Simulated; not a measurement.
No III, configuration [Rn] 5f13 7p1 (not the ground configuration). All-electron calculation, Dirac Kohn-Sham, PBE, spin-unpolarised, spherical densities, finite nucleus; open shells fill j = l - 1/2 first; Fermi nuclear charge, rms radius 5.9 fm (estimated from 0.836 A^(1/3) + 0.57 fm). Program: a radial shooting solver on a logarithmic mesh with Libxc functionals.

Normalised radial functions P(r) = r R(r) (large component), r in bohr:

r,6s1/2
0.001299,0.1109
0.001804,0.1286
0.002484,0.1439
0.003421,0.1537
0.004749,0.1521
0.00654,0.1315
0.009007,0.0839
0.0125,0.0026
0.01722,-0.1007
0.0239,-0.1975
0.03292,-0.2212
0.04533,-0.1108
0.06293,0.1293
0.08666,0.3104
0.1193,0.1784
0.1657,-0.2546
0.2281,-0.4126
0.3167,0.1119
0.4361,0.6151
0.6006,0.1798
0.8338,-0.7834
1.148,-1.1023
1.594,-0.7036
2.195,-0.2473
3.023,-0.0452
4.196,-0.0034
5.779,-0.0001
7.958,0.0000
11.05,0.0000

6s1/2: eigenvalue -85.362 eV, 5 radial nodes at r = 0.0126, 0.0534, 0.138, 0.301, 0.639 bohr, <r> = 1.20 bohr, 90 % of the charge inside 1.70 bohr.

Run time: the calculation behind this took 0.23 s on one thread (processor not recorded).
